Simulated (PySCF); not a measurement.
Isomers of C8H14O2, from PBE0-D3(BJ)/def2-SVP geometry optimisation, gas phase in PySCF 2.14.0. One conformer each, no zero-point energy, no frequencies.

**Question.** Which is lower in electronic energy at this level?
A. `[CH3:1][C@@H:2]1[CH2:3][CH2:4][CH2:5][CH2:6][C@@H:7]1[O:8][CH:9]=[O:10]` with C6–C7–O8–C9 86°, C7–O8–C9–O10 0°, C1–C2–C3–C4 180°, C2–C3–C4–C5 55°, C3–C4–C5–C6 -55°, C4–C5–C6–C7 54°: A = 1902, B = 1111, C = 823.3 MHz, dipole 2.06 D
B. `[CH3:1][CH2:2]/[C:3]([CH3:4])=[C:5](/[CH3:6])[O:7][C:8]([CH3:9])=[O:10]` with C1–C2–C3–C4 75°, C3–C5–O7–C8 99°, C5–O7–C8–C9 180°: A = 1762, B = 1007, C = 768.0 MHz, dipole 1.48 D

**Answer.** A. That is `C1CC[C@H]([C@@H](OC=O)C1)C`, 18.2 kcal/mol below the other.

```json
{"SMILES": "C[C@@H]1CCCC[C@@H]1OC=O", "mapped SMILES": "[CH3:1][C@@H:2]1[CH2:3][CH2:4][CH2:5][CH2:6][C@@H:7]1[O:8][CH:9]=[O:10]", "E (Eh)": "-462.90563", "relative (kcal/mol)": "0.0", "relative (kJ/mol)": "0.0", "dipole (D)": "2.06"}
{"SMILES": "CC/C(C)=C(/C)OC(C)=O", "mapped SMILES": "[CH3:1][CH2:2]/[C:3]([CH3:4])=[C:5](/[CH3:6])[O:7][C:8]([CH3:9])=[O:10]", "E (Eh)": "-462.87668", "relative (kcal/mol)": "18.2", "relative (kJ/mol)": "76.0", "dipole (D)": "1.48"}
```

As drawn, the higher has a C=C bond outside aromatic rings, which the lower lacks.

Time and hardware: of two timed runs behind this (PBE0-D3(BJ)/def2-SVP geometry optimisation; inputs of 24 atoms), the shorter took 3.8 min of wall time and the longer 7.4 min, on one thread (processor not recorded).
